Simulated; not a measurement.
The numbers below are computed, except where a source is named.
The einsteinium ion Es84+, configuration [Ne] 3s2 3p3 (the NIST ground configuration). Level of theory: scalar-relativistic Kohn-Sham, exchange-only LDA, spin-polarised, spherical densities, point nucleus; open shells are filled with parallel spins first (spin-orbit coupling, left out, can overturn this in heavy ions) (a radial shooting solver on a logarithmic mesh with Libxc functionals).

Normalised radial functions P(r) = r R(r), r in bohr:

r           2p up  2p down
0.0007777  0.0355   0.0355
0.0008699  0.0424   0.0424
0.0009653  0.0499   0.0499
0.001071   0.0587   0.0587
0.001198   0.0700   0.0700
0.001329   0.0824   0.0824
0.001475   0.0969   0.0969
0.001637   0.1140   0.1140
0.001831   0.1357   0.1357
0.002031   0.1595   0.1595
0.002254   0.1874   0.1874
0.002521   0.2227   0.2227
0.002797   0.2612   0.2612
0.003104   0.3061   0.3061
0.003472   0.3627   0.3627
0.003852   0.4241   0.4241
0.004274   0.4952   0.4951
0.004781   0.5840   0.5839
0.005305   0.6794   0.6793
0.005886   0.7886   0.7885
0.006584   0.9234   0.9233
0.007306   1.0659   1.0658
0.008106   1.2265   1.2264
0.009067   1.4207   1.4206
0.01006    1.6215   1.6213
0.01116    1.8418   1.8416
0.01249    2.1002   2.0999
0.01385    2.3577   2.3574
0.01537    2.6290   2.6287
0.01706    2.9095   2.9092
0.01908    3.2146   3.2143
0.02117    3.4921   3.4918
0.02349    3.7537   3.7534
0.02628    4.0043   4.0041
0.02916    4.1943   4.1943
0.03235    4.3296   4.3298
0.03618    4.3994   4.3998
0.04015    4.3820   4.3827
0.04455    4.2777   4.2786
0.04983    4.0651   4.0662
0.05529    3.7783   3.7793
0.06135    3.4159   3.4168
0.06862    2.9610   2.9614
0.07614    2.5027   2.5025
0.08449    2.0366   2.0357
0.0945     1.5561   1.5546
0.1049     1.1544   1.1527
0.1164     0.8128   0.8111
0.1301     0.5221   0.5207
0.1444     0.3236   0.3226
0.1602     0.1867   0.1860
0.1778     0.0995   0.0990
0.1989     0.0457   0.0455
0.2207     0.0200   0.0199
0.2448     0.0079   0.0078
0.2739     0.0025   0.0025
0.3039     0.0008   0.0008
0.3372     0.0002   0.0002
0.3771     0.0000   0.0000
0.4185     0.0000   0.0000

2p up: eigenvalue -29616 eV, 0 radial nodes, <r> = 0.0481 bohr, 90 % of the charge inside 0.0787 bohr. 2p down: eigenvalue -29597 eV, 0 radial nodes, <r> = 0.0481 bohr, 90 % of the charge inside 0.0787 bohr.

Run time: the calculation behind this took 0.12 s of wall time on one thread (processor not recorded).
